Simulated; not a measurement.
BH₅SiZn (`[BH2][Zn][SiH3]`). Total charge 0; spin multiplicity 1.

```xyz
8

B     1.660    0.055    1.944
Zn    0.301    0.011    0.356
Si   -1.254   -0.042   -1.466
H     1.541   -0.637    2.916
H     2.620    0.775    1.953
H    -0.578   -0.228   -2.785
H    -2.245   -1.152   -1.341
H    -2.047    1.219   -1.576
```

(1) What are the harmonic wavenumbers in cm⁻¹ at PBE0-D4/def2-TZVP (finite differences of forces, unscaled)? (Estimate.)

Results:

(1) The calculation gave: 8, 97, 97, 304, 404, 408, 498, 532, 808, 858, 941, 941, 1150, 2182, 2189, 2189, 2554, 2633.

Wall-clock time of a run on this molecule: PBE0-D4/def2-TZVP vibrational analysis, 1.9 min. It ran on 2 threads of Arm Neoverse V1. Shared host; development build.
